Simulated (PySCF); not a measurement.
PySCF input for Ga(Me)(Cl) (CH3ClGa), SMILES [CH3][Ga][Cl], multiplicity 2, PBE0/def2-TZVPD. The structure is a stationary point at B3LYP-D3(BJ)/def2-TZVP. The spin state was assumed, not searched. The isomer is the one that the SMILES or the coordinates give; other isomers of the formula were not compared.

```python
import numpy as np
from pyscf import gto, scf, dft, lo
from pyscf.data import radii
from pyscf.prop.polarizability import uks as pol

mol = gto.M(
    atom='''
    Ga    0.49308449   -0.35978879    0.00000000
    C    -0.89918259   -1.83862970   -0.00000000
    H    -1.50810936   -1.69399395   -0.89291976
    H    -1.50810935   -1.69399395    0.89291976
    H    -0.43470200   -2.82093358   -0.00000000
    Cl   -0.37880018    1.67024425   -0.00000000
    ''',
    basis='def2-TZVPD',
    charge=0,
    spin=1,
    max_memory=1600,
    verbose=4,
)
mf = dft.UKS(mol, xc='pbe0').density_fit(auxbasis='def2-universal-jkfit')
mf.grids.level = 3
mf.conv_tol = 1e-10
mf.max_cycle = 100
mf.kernel()
fine, coarse = mf.grids, dft.Grids(mol).set(level=1).build(with_non0tab=True)
for _ in range(3):  # follow internal instabilities
    mf.grids = coarse
    mo, _, stable, _ = mf.stability(return_status=True, nroots=4)
    mf.grids = fine
    if stable:
        break
    mf.kernel(mf.make_rdm1(mo, mf.mo_occ))
mf.analyze()

dm = mf.make_rdm1()
dma, dmb = (dm[0], dm[1]) if dm.ndim == 3 else (dm / 2, dm / 2)
S, Zs, sl = mol.intor('int1e_ovlp'), mol.atom_charges(), mol.aoslice_by_atom()[:, 2:]
def atom_sum(d, blocks=sl):
    return np.array([d[p0:p1].sum() for p0, p1 in blocks])
pop = {'Mulliken': (atom_sum(np.diag(dma @ S)), atom_sum(np.diag(dmb @ S)))}
for name, c in (('lowdin', lo.orth_ao(mol, 'lowdin', pre_orth_ao=None)), ('meta_lowdin', lo.orth_ao(mol, 'meta_lowdin'))):
    c = S @ c
    pop[name] = (atom_sum(np.diag(c.T @ dma @ c)), atom_sum(np.diag(c.T @ dmb @ c)))

for name, (a, b) in pop.items():
    print(name, 'charges', (Zs - a - b).round(4), 'spin', (a - b).round(4))
PS, RS = (dma + dmb) @ S, (dma - dmb) @ S
mayer = np.array([[(PS[a:b, c:d] * PS[c:d, a:b].T + RS[a:b, c:d] * RS[c:d, a:b].T).sum() for c, d in sl] for a, b in sl])
c = S @ lo.orth_ao(mol, 'lowdin', pre_orth_ao=None)
wa, wb = c.T @ dma @ c, c.T @ dmb @ c
wiberg = np.array([[2 * (wa[a:b, e:f]**2 + wb[a:b, e:f]**2).sum() for e, f in sl] for a, b in sl])
for i in range(mol.natm):
    for j in range(i):
        if max(mayer[i, j], wiberg[i, j]) > 0.1:
            print(f'bond order {mol.atom_symbol(j)}{j + 1}-{mol.atom_symbol(i)}{i + 1}: Mayer {mayer[i, j]:.3f}, Wiberg (Lowdin) {wiberg[i, j]:.3f}')
# multipoles about the centre of nuclear charge
Zn = np.array([gto.charge(mol.atom_pure_symbol(i)) for i in range(mol.natm)])
O = Zn @ mol.atom_coords() / Zn.sum()
R = mol.atom_coords() - O
with mol.with_common_orig(O):
    r, rr = mol.intor('int1e_r'), mol.intor('int1e_rr').reshape(3, 3, mol.nao, mol.nao)
dip = (Zs @ R - np.einsum('xij,ij->x', r, dma + dmb)) * 2.541746473
q2 = np.einsum('a,ax,ay->xy', Zs, R, R) - np.einsum('xyij,ij->xy', rr, dma + dmb)
quad = (1.5 * q2 - 0.5 * np.trace(q2) * np.eye(3)) * 1.3450342
print('dipole / D', dip.round(4), 'traceless quadrupole (Buckingham) / D A', quad.round(4))
# charges fitted to the electrostatic potential on shells of 1.4 to 2.0 van der Waals radii
rv = radii.VDW[Zn]
leb = dft.LebedevGrid.MakeAngularGrid(50)[:, :3]
pts = np.vstack([p for s in (1.4, 1.6, 1.8, 2.0) for i in range(mol.natm) for p in [mol.atom_coord(i) + s * rv[i] * leb]
                 for p in [p[(np.linalg.norm(p[:, None] - mol.atom_coords(), axis=2) >= s * rv - 1e-6).all(1)]]])
A = 1 / np.linalg.norm(pts[:, None] - mol.atom_coords(), axis=2)
V = A @ Zs - np.hstack([np.einsum('gij,ij->g', mol.intor('int1e_grids', grids=p), dma + dmb) for p in np.array_split(pts, 40)])
n = mol.natm
esp = np.linalg.solve(np.block([[A.T @ A, np.ones((n, 1))], [np.ones((1, n)), np.zeros((1, 1))]]), np.r_[A.T @ V, mol.charge])[:n]
print('ESP charges', esp.round(4))
p = pol.Polarizability(mf)
p.max_cycle_cphf = 60
try:
    alpha = p.polarizability()
except RuntimeError as err:
    print('polarisability failed:', err)
```

Program output:

```
PySCF version 2.14.0

[INPUT] verbose = 4
[INPUT] num. atoms = 6
[INPUT] num. electrons = 57
[INPUT] charge = 0
[INPUT] spin (= nelec alpha-beta = 2S) = 1
[INPUT] symmetry False subgroup None
[INPUT] Mole.unit = angstrom
[INPUT] Symbol           X                Y                Z      unit          X                Y                Z       unit  Magmom
[INPUT]  1 Ga     0.493084490000  -0.359788790000   0.000000000000 AA    0.931794642371  -0.679902275789   0.000000000000 Bohr   0.0
[INPUT]  2 C     -0.899182590000  -1.838629700000   0.000000000000 AA   -1.699208831077  -3.474506577491   0.000000000000 Bohr   0.0
[INPUT]  3 H     -1.508109360000  -1.693993950000  -0.892919760000 AA   -2.849913656293  -3.201184622170  -1.687373797612 Bohr   0.0
[INPUT]  4 H     -1.508109350000  -1.693993950000   0.892919760000 AA   -2.849913637396  -3.201184622170   1.687373797612 Bohr   0.0
[INPUT]  5 H     -0.434702000000  -2.820933580000   0.000000000000 AA   -0.821467725801  -5.330791881789   0.000000000000 Bohr   0.0
[INPUT]  6 Cl    -0.378800180000   1.670244250000   0.000000000000 AA   -0.715828596136   3.156304193630   0.000000000000 Bohr   0.0

nuclear repulsion = 225.478352028258
number of shells = 62
number of NR pGTOs = 263
number of NR cGTOs = 164
basis = def2-TZVPD
ecp = {}


[settings echo left out]
init E= -2424.02532496569
  alpha nocc = 29  HOMO = -0.173428427154025  LUMO = -0.0569824381891593
  beta  nocc = 28  HOMO = -0.351886324852593  LUMO = -0.173428427154022

WARN: HOMO -0.173428427154025 >= LUMO -0.173428427154022

cycle= 1 E= -2424.47669561262  delta_E= -0.451  |g|= 0.559  |ddm|= 1.51
  alpha nocc = 29  HOMO = -0.213887843434279  LUMO = -0.0661175603885802
  beta  nocc = 28  HOMO = -0.255558222465318  LUMO = -0.130121498134123
  HOMO = -0.213887843434  LUMO = -0.130121498134  gap/eV = 2.27940
cycle= 2 E= -2424.38351694891  delta_E= 0.0932  |g|= 0.805  |ddm|= 1.02
  alpha nocc = 29  HOMO = -0.216516014626514  LUMO = -0.0401973428966294
[...]
spin_pop of  3 H 3py       0.00003
spin_pop of  3 H 3pz       0.00004
spin_pop of  4 H 1s       -0.00708
spin_pop of  4 H 2s        0.00011
spin_pop of  4 H 3s        0.00004
spin_pop of  4 H 2px       0.00014
spin_pop of  4 H 2py       0.00003
spin_pop of  4 H 2pz       0.00001
spin_pop of  4 H 3px       0.00015
spin_pop of  4 H 3py       0.00003
spin_pop of  4 H 3pz       0.00001
spin_pop of  5 Cl 1s       -0.00000
spin_pop of  5 Cl 2s       -0.00000
spin_pop of  5 Cl 3s        0.00106
spin_pop of  5 Cl 4s        0.00032
spin_pop of  5 Cl 5s        0.00031
spin_pop of  5 Cl 6s        0.00015
spin_pop of  5 Cl 2px       0.00000
spin_pop of  5 Cl 2py       0.00000
spin_pop of  5 Cl 2pz      -0.00000
spin_pop of  5 Cl 3px       0.06632
spin_pop of  5 Cl 3py       0.01606
spin_pop of  5 Cl 3pz      -0.00480
spin_pop of  5 Cl 4px       0.00189
spin_pop of  5 Cl 4py      -0.00006
spin_pop of  5 Cl 4pz      -0.00004
spin_pop of  5 Cl 5px      -0.00000
spin_pop of  5 Cl 5py       0.00012
spin_pop of  5 Cl 5pz       0.00000
spin_pop of  5 Cl 6px       0.00001
spin_pop of  5 Cl 6py       0.00004
spin_pop of  5 Cl 6pz      -0.00000
spin_pop of  5 Cl 7px       0.00000
spin_pop of  5 Cl 7py       0.00001
spin_pop of  5 Cl 7pz       0.00000
spin_pop of  5 Cl 3dxy     -0.00039
spin_pop of  5 Cl 3dyz      0.00001
spin_pop of  5 Cl 3dz^2    -0.00008
spin_pop of  5 Cl 3dxz      0.00003
spin_pop of  5 Cl 3dx2-y2    0.00027
spin_pop of  5 Cl 4dxy     -0.00000
spin_pop of  5 Cl 4dyz     -0.00002
spin_pop of  5 Cl 4dz^2     0.00002
spin_pop of  5 Cl 4dxz     -0.00000
spin_pop of  5 Cl 4dx2-y2   -0.00000
spin_pop of  5 Cl 5dxy     -0.00000
spin_pop of  5 Cl 5dyz      0.00000
spin_pop of  5 Cl 5dz^2     0.00002
spin_pop of  5 Cl 5dxz     -0.00000
spin_pop of  5 Cl 5dx2-y2    0.00001
spin_pop of  5 Cl 4f-3      0.00001
spin_pop of  5 Cl 4f-2      0.00001
spin_pop of  5 Cl 4f-1      0.00001
spin_pop of  5 Cl 4f+0      0.00001
spin_pop of  5 Cl 4f+1      0.00001
spin_pop of  5 Cl 4f+2     -0.00000
spin_pop of  5 Cl 4f+3      0.00001
 ** Mulliken Spin Density (per atom)  **
spin density of  0 Ga =      0.67867
spin density of  1 C =      0.23717
spin density of  2 H =      0.00471
spin density of  3 H =      0.00471
spin density of  4 H =     -0.00657
spin density of  5 Cl =      0.08130
 ** Mulliken pop alpha/beta on meta-lowdin orthogonal AOs **
 ** Mulliken pop       alpha | beta **
pop of  0 Ga 1s        0.99999 | 0.99999
pop of  0 Ga 2s        0.99983 | 0.99980
pop of  0 Ga 3s        0.99922 | 0.99794
pop of  0 Ga 4s        0.82470 | 0.53631
pop of  0 Ga 5s        0.00480 | 0.00222
pop of  0 Ga 6s        0.00038 | 0.00034
pop of  0 Ga 7s        0.00030 | 0.00028
pop of  0 Ga 2px       0.99998 | 0.99998
pop of  0 Ga 2py       0.99998 | 0.99998
pop of  0 Ga 2pz       0.99998 | 0.99998
pop of  0 Ga 3px       0.99993 | 0.99992
pop of  0 Ga 3py       0.99992 | 0.99992
pop of  0 Ga 3pz       0.99991 | 0.99991
pop of  0 Ga 4px       0.47028 | 0.08224
pop of  0 Ga 4py       0.22773 | 0.23796
pop of  0 Ga 4pz       0.07128 | 0.06598
pop of  0 Ga 5px       0.00172 | 0.00108
pop of  0 Ga 5py       0.00500 | 0.00486
pop of  0 Ga 5pz       0.00079 | 0.00073
pop of  0 Ga 6px       0.00008 | 0.00006
pop of  0 Ga 6py       0.00009 | 0.00009
pop of  0 Ga 6pz       0.00008 | 0.00007
pop of  0 Ga 3dxy      0.99908 | 0.99928
pop of  0 Ga 3dyz      0.99961 | 0.99967
pop of  0 Ga 3dz^2     0.99943 | 0.99922
pop of  0 Ga 3dxz      0.99960 | 0.99978
pop of  0 Ga 3dx2-y2    0.99945 | 0.99949
pop of  0 Ga 4dxy      0.00139 | 0.00132
pop of  0 Ga 4dyz      0.00087 | 0.00080
pop of  0 Ga 4dz^2     0.00077 | 0.00029
pop of  0 Ga 4dxz      0.00032 | 0.00034
pop of  0 Ga 4dx2-y2    0.00154 | 0.00083
pop of  0 Ga 5dxy      0.00080 | 0.00062
pop of  0 Ga 5dyz      0.00065 | 0.00062
pop of  0 Ga 5dz^2     0.00057 | 0.00021
pop of  0 Ga 5dxz      0.00023 | 0.00030
pop of  0 Ga 5dx2-y2    0.00110 | 0.00052
pop of  0 Ga 6dxy      0.00018 | 0.00009
pop of  0 Ga 6dyz      0.00008 | 0.00007
pop of  0 Ga 6dz^2     0.00007 | 0.00004
pop of  0 Ga 6dxz      0.00005 | 0.00004
pop of  0 Ga 6dx2-y2    0.00022 | 0.00023
pop of  0 Ga 7dxy      0.00019 | 0.00009
pop of  0 Ga 7dyz      0.00006 | 0.00005
pop of  0 Ga 7dz^2     0.00007 | 0.00002
pop of  0 Ga 7dxz      0.00005 | 0.00004
pop of  0 Ga 7dx2-y2    0.00009 | 0.00008
pop of  0 Ga 4f-3      0.00026 | 0.00038
pop of  0 Ga 4f-2      0.00008 | 0.00010
pop of  0 Ga 4f-1      0.00010 | 0.00009
pop of  0 Ga 4f+0      0.00016 | 0.00015
pop of  0 Ga 4f+1      0.00010 | 0.00007
pop of  0 Ga 4f+2      0.00011 | 0.00012
pop of  0 Ga 4f+3      0.00038 | 0.00035
pop of  1 C 1s        0.99995 | 0.99995
pop of  1 C 2s        0.55763 | 0.52822
pop of  1 C 3s        0.00094 | 0.00078
pop of  1 C 4s        0.00233 | 0.00097
pop of  1 C 5s        0.00074 | 0.00010
pop of  1 C 6s        0.00019 | 0.00006
pop of  1 C 2px       0.63193 | 0.51691
pop of  1 C 2py       0.62064 | 0.53575
pop of  1 C 2pz       0.56999 | 0.56514
pop of  1 C 3px       0.00109 | 0.00059
pop of  1 C 3py       0.00078 | 0.00075
pop of  1 C 3pz       0.00045 | 0.00040
pop of  1 C 4px       0.00014 | 0.00011
pop of  1 C 4py       0.00018 | 0.00006
pop of  1 C 4pz       0.00003 | 0.00002
pop of  1 C 3dxy      0.00040 | 0.00039
pop of  1 C 3dyz      0.00020 | 0.00017
pop of  1 C 3dz^2     0.00043 | 0.00044
pop of  1 C 3dxz      0.00044 | 0.00046
pop of  1 C 3dx2-y2    0.00015 | 0.00017
pop of  1 C 4dxy      0.00010 | 0.00011
pop of  1 C 4dyz      0.00001 | 0.00002
pop of  1 C 4dz^2     0.00011 | 0.00011
pop of  1 C 4dxz      0.00028 | 0.00033
pop of  1 C 4dx2-y2    0.00023 | 0.00027
pop of  1 C 5dxy      0.00006 | 0.00006
pop of  1 C 5dyz      0.00001 | 0.00001
pop of  1 C 5dz^2     0.00009 | 0.00008
pop of  1 C 5dxz      0.00008 | 0.00008
pop of  1 C 5dx2-y2    0.00008 | 0.00010
pop of  1 C 4f-3      0.00006 | 0.00006
pop of  1 C 4f-2      0.00000 | 0.00001
pop of  1 C 4f-1      0.00007 | 0.00007
pop of  1 C 4f+0      0.00000 | 0.00000
pop of  1 C 4f+1      0.00062 | 0.00052
pop of  1 C 4f+2      0.00000 | 0.00000
pop of  1 C 4f+3      0.00024 | 0.00022
pop of  2 H 1s        0.42570 | 0.42209
pop of  2 H 2s        0.00242 | 0.00165
pop of  2 H 3s        0.00119 | 0.00112
pop of  2 H 2px       0.00036 | 0.00028
pop of  2 H 2py       0.00012 | 0.00012
pop of  2 H 2pz       0.00028 | 0.00027
pop of  2 H 3px       0.00018 | 0.00008
pop of  2 H 3py       0.00030 | 0.00026
pop of  2 H 3pz       0.00013 | 0.00009
pop of  3 H 1s        0.42570 | 0.42209
pop of  3 H 2s        0.00242 | 0.00165
pop of  3 H 3s        0.00119 | 0.00112
pop of  3 H 2px       0.00036 | 0.00028
pop of  3 H 2py       0.00012 | 0.00012
pop of  3 H 2pz       0.00028 | 0.00027
pop of  3 H 3px       0.00018 | 0.00008
pop of  3 H 3py       0.00030 | 0.00026
pop of  3 H 3pz       0.00013 | 0.00009
pop of  4 H 1s        0.42361 | 0.43069
pop of  4 H 2s        0.00179 | 0.00169
pop of  4 H 3s        0.00116 | 0.00113
pop of  4 H 2px       0.00024 | 0.00011
pop of  4 H 2py       0.00049 | 0.00046
pop of  4 H 2pz       0.00003 | 0.00002
pop of  4 H 3px       0.00028 | 0.00013
pop of  4 H 3py       0.00008 | 0.00006
pop of  4 H 3pz       0.00020 | 0.00018
pop of  5 Cl 1s        1.00000 | 1.00000
pop of  5 Cl 2s        0.99988 | 0.99988
pop of  5 Cl 3s        0.93200 | 0.93094
pop of  5 Cl 4s        0.00120 | 0.00088
pop of  5 Cl 5s        0.00080 | 0.00049
pop of  5 Cl 6s        0.00034 | 0.00018
pop of  5 Cl 2px       0.99997 | 0.99997
pop of  5 Cl 2py       0.99996 | 0.99996
pop of  5 Cl 2pz       0.99997 | 0.99997
pop of  5 Cl 3px       0.96505 | 0.89873
pop of  5 Cl 3py       0.85503 | 0.83897
pop of  5 Cl 3pz       0.94165 | 0.94645
pop of  5 Cl 4px       0.00215 | 0.00025
pop of  5 Cl 4py       0.00059 | 0.00065
pop of  5 Cl 4pz       0.00009 | 0.00013
pop of  5 Cl 5px       0.00019 | 0.00019
pop of  5 Cl 5py       0.00027 | 0.00015
pop of  5 Cl 5pz       0.00012 | 0.00012
pop of  5 Cl 6px       0.00012 | 0.00011
pop of  5 Cl 6py       0.00009 | 0.00005
pop of  5 Cl 6pz       0.00013 | 0.00013
pop of  5 Cl 7px       0.00002 | 0.00002
pop of  5 Cl 7py       0.00004 | 0.00002
pop of  5 Cl 7pz       0.00003 | 0.00003
pop of  5 Cl 3dxy      0.00180 | 0.00218
pop of  5 Cl 3dyz      0.00107 | 0.00106
pop of  5 Cl 3dz^2     0.00077 | 0.00085
pop of  5 Cl 3dxz      0.00019 | 0.00017
pop of  5 Cl 3dx2-y2    0.00184 | 0.00157
pop of  5 Cl 4dxy      0.00019 | 0.00019
pop of  5 Cl 4dyz      0.00010 | 0.00011
pop of  5 Cl 4dz^2     0.00012 | 0.00010
pop of  5 Cl 4dxz      0.00001 | 0.00002
pop of  5 Cl 4dx2-y2    0.00021 | 0.00021
pop of  5 Cl 5dxy      0.00004 | 0.00005
pop of  5 Cl 5dyz      0.00000 | 0.00000
pop of  5 Cl 5dz^2     0.00004 | 0.00002
pop of  5 Cl 5dxz      0.00000 | 0.00000
pop of  5 Cl 5dx2-y2    0.00003 | 0.00003
pop of  5 Cl 4f-3      0.00008 | 0.00007
pop of  5 Cl 4f-2      0.00003 | 0.00002
pop of  5 Cl 4f-1      0.00006 | 0.00005
pop of  5 Cl 4f+0      0.00003 | 0.00002
pop of  5 Cl 4f+1      0.00002 | 0.00001
pop of  5 Cl 4f+2      0.00002 | 0.00003
pop of  5 Cl 4f+3      0.00013 | 0.00012
In total            29.00000 | 28.00000
 [note: PySCF takes these on meta-Lowdin orbitals]
 ** Mulliken atomic charges   ( Nelec_alpha | Nelec_beta ) **
charge of  0Ga =      0.45143  (    15.61362     14.93495 )
charge of  1C =     -0.54418  (     3.39068      3.15350 )
charge of  2H =      0.14336  (     0.43068      0.42596 )
charge of  3H =      0.14336  (     0.43068      0.42596 )
charge of  4H =      0.13765  (     0.42789      0.43446 )
charge of  5Cl =     -0.33162  (     8.70646      8.62516 )
Dipole moment(X, Y, Z, Debye):  0.44965, -2.78170,  0.00000
Mulliken charges [ 0.4234 -0.7397  0.1977  0.1977  0.2808 -0.3599] spin [ 0.7019  0.2499  0.005   0.005  -0.0343  0.0724]
lowdin charges [ 0.3637 -0.2971 -0.0034 -0.0034 -0.0148 -0.0449] spin [ 6.202e-01  2.278e-01  6.000e-03  6.000e-03 -5.000e-04  1.404e-01]
meta_lowdin charges [ 0.4514 -0.5442  0.1434  0.1434  0.1377 -0.3316] spin [ 0.6787  0.2372  0.0047  0.0047 -0.0066  0.0813]
bond order Ga1-C2: Mayer 0.861, Wiberg (Lowdin) 1.116
bond order Ga1-H3: Mayer 0.083, Wiberg (Lowdin) 0.159
bond order C2-H3: Mayer 0.961, Wiberg (Lowdin) 0.993
bond order Ga1-H4: Mayer 0.083, Wiberg (Lowdin) 0.159
bond order C2-H4: Mayer 0.961, Wiberg (Lowdin) 0.993
bond order H3-H4: Mayer 0.050, Wiberg (Lowdin) 0.136
bond order Ga1-H5: Mayer -0.056, Wiberg (Lowdin) 0.154
bond order C2-H5: Mayer 0.954, Wiberg (Lowdin) 1.011
bond order H3-H5: Mayer 0.032, Wiberg (Lowdin) 0.136
bond order H4-H5: Mayer 0.032, Wiberg (Lowdin) 0.136
bond order Ga1-Cl6: Mayer 0.945, Wiberg (Lowdin) 1.973
bond order C2-Cl6: Mayer 0.048, Wiberg (Lowdin) 0.255
dipole / D [ 0.4496 -2.7817  0.    ] traceless quadrupole (Buckingham) / D A [[-0.2718  0.9891  0.    ]
 [ 0.9891 -3.5215 -0.    ]
 [ 0.     -0.      3.7934]]
ESP charges [ 0.2566 -0.1816  0.0847  0.0847  0.0351 -0.2795]
Isotropic polarizability 64.9847089507
Polarizability anisotropy 24.4015849873
 [note: PySCF takes this from the diagonal elements only; the xy element, 2.81 bohr^3 in this frame, is left out, so the rotationally invariant anisotropy is slightly larger]
```

Self-consistency was reached.
